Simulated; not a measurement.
Reactions of C$_{6}$H$_{10}$ (`CCC#CCC`).

Computed with an electronic-structure code on PBE0-D4/def2-TZVP structures; ΔE is electronic, products minus reactants. CCSD(T)/CBS is the MP2 limit (def2-TZVPP, def2-QZVPP) plus CCSD(T) − MP2 in def2-TZVPP, frozen cores. This one scheme is used for every species. For Ge outer-core shells are correlated without core-valence functions, which leaves a few kJ/mol of doubt a bond. Scalar relativity is left out up to krypton. One conformer a species, not always the lowest.

Problem. Order these by ΔE at CCSD(T)/CBS, lowest first. (Best estimate.)
A. `CCC#CCC` + H–F → `CCC#CF` + `CC`
B. `CCC#CCC` → `C1=CCCCC1`
C. `CCC#CCC` + H₂ → `CC#CCC` + CH₄
D. `CCC#CCC` + `CCCO` → `CCCCCO` + `C#CCC`
E. `CCC#CCC` + H₂O → `CCO` + `C#CCC`
F. `CCC#CCC` + `[OH][GeH3]` → `CC[O][GeH3]` + `C#CCC`
G. `CCC#CCC` + `CCCC` → `CCC#CCCCCC` + CH₄

Solution. B (-1.24 eV), C (-0.71 eV), G (-0.12 eV), D (+0.19 eV), F (+0.60 eV), E (+0.68 eV), A (+1.34 eV).

Largest T1 diagnostic: 0.011, for `[OH][GeH3]`.

Wall times of runs on species here: PBE0-D4/def2-TZVP vibrational analysis (15 runs), 0.15 s to 3.6 min each. They ran on 2 to 4 threads of various AMD EPYC, Arm Neoverse and Intel Xeon processors (where recorded), plus one NVIDIA H100 GPU for 2 of the runs. Some shared hosts and GPUs; development build.
